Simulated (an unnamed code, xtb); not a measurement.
One start relaxed at several levels (xtb for GFN2-xTB, else the unnamed code in def2-TZVP; correlated levels with the program's default frozen cores; the unnamed code runs unrestricted): BHN (intended: SMILES [B]=N), bond B1-N2 stretched by 0.5 A.

```xyz
3

B     -0.0143     1.1085    -0.9988
N      0.0049    -0.1860     0.1664
H      0.0095    -0.9225     0.8324
```
Charge 0, spin multiplicity 2.

Bonds are judged by distance (1.2 times the sum of covalent radii, 1.32 for bridging hydrogen, 1.5 where pieces are held stiffly; atoms across a flat four-ring of two O, N, S or halogen bridges, and doubly bridged s-block atoms, are not joined).

The multiplicity alone is fixed; the levels may sit in different spatial states.

| level | first stationary point | lowering from it (kcal/mol) | final structure | point group | B–N bonds (Å) | N–H bonds (Å) | lowest mode (cm⁻¹) | rough cost (core-s, shared machine) |
|---|---|---|---|---|---|---|---|---|
| GFN2-xTB | minimum | 0.0 | same bonds | C∞v | 1.242 | 0.993 | 474 | - |
| HF | minimum | 0.0 | same bonds | C∞v | 1.222 | 0.980 | 556 | 20 |
| MP2 | minimum | 0.0 | same bonds | C∞v | 1.235 | 0.993 | 468 | 40 |
| CCSD(T) | minimum | 0.0 | same bonds | C∞v | ? | ? | ? | 400 |

Task: Estimate the withheld CCSD(T) entries.

Result: 
- CCSD(T), B–N bonds (Å): 1.243
- CCSD(T), N–H bonds (Å): 0.996
- CCSD(T), lowest mode (cm⁻¹): 424

GFN2-xTB: This xTB method has no spin polarisation; the multiplicity only sets the occupations.
HF: At the end point <S²> = 0.83.
MP2, CCSD(T): At the end point <S²> of the reference = 0.84.
